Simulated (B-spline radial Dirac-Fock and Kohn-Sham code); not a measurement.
Ra⁶⁺: non-radiative channels of the N2 vacancy

System: Ra⁶⁺, configuration [Xe] 4f14 5d10 6s2 6p2.

Calculated with a B-spline atomic structure program, using one-electron (LDA, Dirac) transition rates at Dirac-Fock energies. Kinetic energies are configuration averages from the vacuum level; the two-hole energies are estimated from single-hole states.

| transition | kinetic energy (eV) | width (meV) | share (%) |
| --- | --- | --- | --- |
| N2-N3O4 | 8.56 | 190 | 1.5 |
| N2-N3O5 | 14.76 | 309 | 2.4 |
| N2-N4N6 | 21.53 | 1530 | 11.8 |
| N2-N4N7 | 26.33 | 3470 | 26.6 |
| N2-N5N6 | 52.09 | 655 | 5.0 |
| N2-N4O1 | 61.38 | 722 | 5.5 |
| N2-N5N7 | 62.38 | 179 | 1.4 |
| N2-N4O2 | 121.0 | 575 | 4.4 |
| N2-N5O2 | 154.0 | 473 | 3.6 |
| N2-N4O3 | 161.6 | 774 | 5.9 |
| N2-N4O4 | 252.5 | 422 | 3.2 |
| N2-N4O5 | 258.1 | 652 | 5.0 |
| N2-N6N7 | 380.4 | 235 | 1.8 |
| N2-N6O2 | 475.4 | 381 | 2.9 |
| N2-N7O2 | 483.2 | 589 | 4.5 |
| N2-N7O4 | 614.4 | 232 | 1.8 |

Coster-Kronig rates are the weakest part of this model and often come out 1.5 to 2.5 times too large. Super-Coster-Kronig decay this fast strains the one-particle picture, and such widths tend to come out too large. The listed channels hold 87 % of the non-radiative rate. Summed by principal shells, of 13.0 eV in all: NNN 47.0 %, NNO 46.7 %, NNP 3.5 %, NOO 2.5 %, NOP 0.3 %.
